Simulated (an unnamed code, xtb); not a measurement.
**Ranking isomers of C3H7AlF2O**

5 gas-phase structures of C3H7AlF2O, from a drawn sample of its isomers (lower ones may exist). Each was relaxed with GFN2-xTB; where two conformers were screened, the lower at r2SCAN-D4/def2-SVP is listed:

A. `CCC[O][Al]([F])[F]`, a singlet
B. `CC(C)(F)[O][AlH][F]`, a singlet
C. a singlet given by its coordinates
D. a singlet given by its coordinates
E. `CC(C)[O][Al]([F])[F]`, a singlet

C (Å):

```xyz
14

C     1.7729   -2.3110    0.3834
C     1.4046   -0.8942   -0.0146
C     2.4896    0.1233    0.3027
Al    2.9371    0.1650   -1.6699
F     4.0313   -0.9489   -2.2295
F     2.5847    1.4941   -2.5879
O     1.3248   -0.8104   -1.4736
H     1.0307   -3.0271    0.0320
H     2.7404   -2.5572   -0.0506
H     1.8383   -2.3880    1.4655
H     0.4183   -0.6198    0.3774
H     0.6617   -1.3917   -1.8651
H     3.1882   -0.2684    1.0371
H     2.0552    1.0309    0.7201
```

Close contacts (Å): C1–C2 1.52, C2–C3 1.52, C2–O7 1.46, C3–Al4 2.02, Al4–F5 1.66, Al4–F6 1.65, Al4–O7 1.89, C1–H8 1.09, C1–H9 1.09, C1–H10 1.09, C2–H11 1.10, C3–H13 1.09, C3–H14 1.09, O7–H12 0.96.

D (Å):

```xyz
14

C     1.7930    1.0109    0.1821
C     0.8082   -0.0641    0.5094
C     1.0651   -1.3296    0.7748
Al   -2.1927   -0.4151    0.9835
F    -2.9690    1.0404    0.7274
F    -1.8954   -0.9528    2.5242
O    -0.5167    0.3658    0.5278
H     1.5762    1.4438   -0.7954
H     2.8007    0.6096    0.1660
H     1.7490    1.8053    0.9279
H    -0.5964    1.3020    0.3086
H     2.0663   -1.7137    0.7793
H     0.2573   -2.0029    1.0047
H    -2.4214   -1.4802   -0.0544
```

Close contacts (Å): C1–C2 1.49, C2–C3 1.32, C2–O7 1.39, Al4–F5 1.67, Al4–F6 1.66, Al4–O7 1.90, C1–H8 1.09, C1–H9 1.08, C1–H10 1.09, C3–H12 1.07, C3–H13 1.08, Al4–H14 1.50, O7–H11 0.96.

Problem. Which do you expect lowest at r2SCAN-D4/def2-SVP, and how would the others follow?

Solution. Calculated order at r2SCAN-D4/def2-SVP: E (0.0), A (3.9), C (10.9), D (33.8), B (43.9) kcal/mol.

Energies above the lowest of each column, in kcal/mol:

```json
{"structure": "E", "GFN2-xTB": "0.0", "HF/STO-3G": "2.4", "r2SCAN-D4/def2-SVP": "0.0"}
{"structure": "A", "GFN2-xTB": "4.2", "HF/STO-3G": "6.4", "r2SCAN-D4/def2-SVP": "3.9"}
{"structure": "C", "GFN2-xTB": "23.3", "HF/STO-3G": "0.0", "r2SCAN-D4/def2-SVP": "10.9"}
{"structure": "D", "GFN2-xTB": "21.0", "HF/STO-3G": "46.3", "r2SCAN-D4/def2-SVP": "33.8"}
{"structure": "B", "GFN2-xTB": "28.8", "HF/STO-3G": "31.7", "r2SCAN-D4/def2-SVP": "43.9"}
```

r2SCAN-D4/def2-SVP puts E lowest; HF/STO-3G picks C. Some further structures that were screened fall inside this span and aren't listed. Flexible structures stand in one conformer each, not always the lowest. Frequencies (GFN2-xTB) were run for A alone.

Over these structures GFN2-xTB departs from r2SCAN-D4/def2-SVP by 8.7 kcal/mol on average once a common shift is removed. The r2SCAN-D4/def2-SVP energy: about 1 s on a shared host (unnamed code).

Hardware for the timed runs behind this: 2 threads of AMD EPYC 9R45 (Zen 5). The machines were shared with other jobs. The unnamed code was a development build.
